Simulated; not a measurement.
The input:
Input:
```yaml
crystal:
  periodic: [false, false, false]
  atoms:
    - {symbol: N, position_ang: [-0.00000000, -0.00000000, -0.60546700]}
    - {symbol: N, position_ang: [0.00000000, 0.00000000, 0.60546700]}
basis:
  gaussian:
    orbitals: STO-3G
hamiltonian:
  xc: hf
total_charge: -1
correlation: {active_space: {window: {electrons: 3, orbitals: 4}}}
magnetization: {spin_polarized: false, initial_magnetization: 1}
```

Problem. What does this run give for the total energy, number of basis functions, SCF-reference <S^2>?

Solution. 
The total energy is -107.2984 Eh and the number of basis functions is 10. The SCF-reference <S^2> comes out as 0.750.

A gas-phase anion may not be bound at this level; its values then depend on the basis.
